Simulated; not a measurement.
`[CH3][Ge]([OH])([OH])[OH]` + `C=N/C([SiH3])=C\Cl` → `[CH3][Ge]([OH])([OH])[Cl]` + `C=N/C([SiH3])=C\O`  (redistribution)

Gas-phase electronic energies from the program, PBE0-D4/def2-TZVP geometries. CCSD(T)/CBS is the MP2 limit (def2-TZVPP, def2-QZVPP) plus CCSD(T) − MP2 in def2-TZVPP, frozen cores. Double bonds are as drawn, so ΔE can hold a change between cis and trans. Functionals use def2-TZVPP. For Ge outer-core shells are correlated without core-valence functions, which leaves a few kJ/mol of doubt a bond. Scalar relativity is left out up to krypton. One conformer a species, not always the lowest.

CCSD(T)/CBS gives -24.4 kJ/mol.

(1) Another level gave -34.4 kJ/mol. Which?
A. MP2/def2-TZVPP
B. CCSD(T)/def2-TZVPP
C. r2SCAN/def2-TZVPP
D. HF/def2-TZVPP

Largest T1 diagnostic among the species: 0.013.

Answers

(1) C. r2SCAN -34.4, CCSD(T)/def2-TZVPP -25.0, MP2/def2-TZVPP -21.0, HF/def2-TZVPP -39.1 kJ/mol.

In def2-TZVPP, CCSD(T) changes the Hartree–Fock value by +14.1 kJ/mol (the triples alone add +1.6 kJ/mol) and MP2 changes it by +18.1 kJ/mol.

CCSD(T)/CBS has its own doubt, a few kJ/mol and more with outer-core shells, so smaller differences from it don't rank the levels.

Wall-clock times of runs on species here (10 to 13 atoms): PBE0-D4/def2-TZVPP single point (4 runs), 3.7 to 5.5 s each; CCSD(T)/def2-TZVPP single point (4 runs), 3.6 to 7.5 min each. They ran on 4 threads of various AMD EPYC and Intel Xeon processors (where recorded). Some hosts were shared with other jobs. The program was a development build.
